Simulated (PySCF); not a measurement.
C3H6BNO, SMILES C(B(NC)O)#C. Atoms are numbered in the order given.

```xyz
12

C      1.2636     2.1147     0.0000
C      0.4536     1.2064     0.0000
B     -0.6102     0.0783     0.0000
O     -1.9492     0.3775     0.0000
N     -0.2288    -1.2706     0.0000
C      1.1022    -1.8120     0.0000
H      1.9817     2.9150     0.0000
H     -2.1052     1.3251     0.0000
H     -0.9777    -1.9543     0.0000
H      1.2997    -2.4338    -0.8908
H      1.2997    -2.4338     0.8908
H      1.8317    -0.9903     0.0000
```

Geometry: PBE0-D3(BJ)/def2-SVP. This is a generated structure with no PubChem entry under its InChIKey; it may be hypothetical. The values are those of a single conformer.

All values below come from PBE/def2-TZVP (PySCF).

ESP charges are fitted to the potential on shells at 1.4 to 2.0 van der Waals radii. Atomic charges (e):

```tsv
atom	Löwdin	ESP fit	meta-Löwdin	IAO	Mulliken
C1	-0.08	-0.44	-0.19	-0.21	-0.29
C2	-0.01	-0.03	-0.13	-0.16	___
B3	-0.88	0.30	0.23	0.32	0.18
O4	0.20	-0.63	-0.50	-0.54	___
N5	0.18	-0.24	-0.29	-0.39	___
C6	-0.31	-0.41	-0.24	-0.31	-0.26
H7	0.13	0.31	0.17	0.20	___
H8	0.21	0.43	0.35	0.37	0.31
H9	0.20	0.29	0.24	0.27	0.21
H10	0.11	0.13	0.11	0.14	___
H11	0.11	0.13	0.11	0.14	___
H12	0.13	0.17	0.13	0.16	___
```

Question: What belongs in the gaps? (An estimate is asked for; the answer gives what the named calculation found.)

Answer: 
- C2, Mulliken: -0.06
- O4, Mulliken: -0.39
- N5, Mulliken: -0.24
- H7, Mulliken: 0.16
- H10, Mulliken: 0.12
- H11, Mulliken: 0.12
- H12, Mulliken: 0.14

Computed Mayer and Wiberg (Löwdin basis) orders of the bonds:
```csv
bond,Mayer,Wiberg
C1–C2,2.79,2.89
C2–B3,1.04,1.17
B3–O4,1.30,1.94
B3–N5,1.36,1.67
N5–C6,0.96,1.34
C1–H7,0.99,0.92
O4–H8,0.88,0.95
N5–H9,0.91,0.83
C6–H10,0.96,0.92
C6–H11,0.96,0.92
C6–H12,0.97,0.90
```
